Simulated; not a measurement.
Reactions of ClFHISi (`F[SiH](Cl)I`).

Calculated with an electronic-structure code (gas phase, PBE0-D4/def2-TZVP geometries, no zero-point term in ΔE). CCSD(T)/CBS is the MP2 limit (def2-TZVPP, def2-QZVPP) plus CCSD(T) − MP2 in def2-TZVPP, frozen cores. This one scheme is used for every species, atoms too. DFT in def2-TZVPP. Open shells (•) are unrestricted, without spin–orbit coupling. Spin–orbit coupling would lower the free atoms: a little for Cl, F, Si; strongly for I. def2 core potentials past Kr. Bonds to Ge, I are less sure, by a few kJ/mol each and by 10 to 20 or more in all where they break to atoms, as the def2 sets lack core-valence functions. Scalar relativity is left out up to krypton. One conformer a species, not always the lowest.

```json
{"reaction": "`F[SiH](Cl)I` → Cl• + F• + H• + I• + Si•", "ωB97M-V (kJ/mol)": "1606", "B2PLYP (kJ/mol)": "1575"}
{"reaction": "`F[SiH](Cl)I` + `C[NH][GeH2][Cl]` → `F[SiH](Cl)[NH][GeH2][Cl]` + `CI`", "ωB97M-V (kJ/mol)": "-34", "B2PLYP (kJ/mol)": "-34"}
{"reaction": "`F[SiH](Cl)I` + `C#CCCCC` → `C#CC[SiH](F)Cl` + `CCCI`", "ωB97M-V (kJ/mol)": "74", "B2PLYP (kJ/mol)": "71"}
{"reaction": "`F[SiH](Cl)I` → I• + `F[SiH]Cl`•", "ωB97M-V (kJ/mol)": "348", "B2PLYP (kJ/mol)": "335"}
{"reaction": "`F[SiH](Cl)I` + `[NH2][GeH3]` → `F[SiH](Cl)[NH][GeH3]` + HI", "ωB97M-V (kJ/mol)": "-10", "B2PLYP (kJ/mol)": "-9"}
{"reaction": "`F[SiH](Cl)I` + `CCl` → `ClC[SiH](Cl)I` + H–F", "ωB97M-V (kJ/mol)": "141", "B2PLYP (kJ/mol)": "149"}
{"reaction": "`F[SiH](Cl)I` + CH₃OH → `CO[SiH](Cl)I` + H–F", "ωB97M-V (kJ/mol)": "34", "B2PLYP (kJ/mol)": "36"}
{"reaction": "`F[SiH](Cl)I` + `[OH][GeH2][SiH](O)Cl` → `Cl[SiH](Cl)I` + `[OH][GeH2][SiH](O)F`", "ωB97M-V (kJ/mol)": "13", "B2PLYP (kJ/mol)": "11"}
{"reaction": "`F[SiH](Cl)I` + `[NH2][GeH2][Cl]` → `F[SiH](Cl)[NH][GeH2][Cl]` + HI", "ωB97M-V (kJ/mol)": "-1", "B2PLYP (kJ/mol)": "2"}
{"reaction": "`F[SiH](Cl)I` + `CO[Si]Cl` → `CO[SiH](Cl)I` + `F[Si]Cl`", "ωB97M-V (kJ/mol)": "11", "B2PLYP (kJ/mol)": "14"}
```

(1) Give the CCSD(T)/CBS values in the same order. (Best estimate.)

Largest T1 diagnostic: 0.014, for `F[Si]Cl`.

## Answers

(1) The program gave: 1626, -36, 72, 366, -7, 134, 29, 10, 2, 12 kJ/mol.

Wall times of runs on species here (2 to 16 atoms): PBE0-D4/def2-TZVPP single point (22 runs), 0.15 to 13 s each on 2 to 4 threads, plus one NVIDIA H100 GPU for 2 of the runs; B97M-V/def2-TZVPP single point (18 runs), 0.45 to 20 s each on 2 to 4 threads, plus one NVIDIA H100 GPU for one of the runs; PBE0-D4/def2-TZVP relaxation (22 runs), 0.76 to 96 s each on 2 to 4 threads, plus one NVIDIA H100 GPU for 2 of the runs; PBE0-D4/def2-TZVP vibrational analysis (18 runs), 1.2 s to 4.9 min each on 2 to 4 threads, plus one NVIDIA H100 GPU for one of the runs. They ran on various AMD EPYC, Arm Neoverse and Intel Xeon processors (where recorded). Some hosts and some GPUs were shared, and the program was a development build.
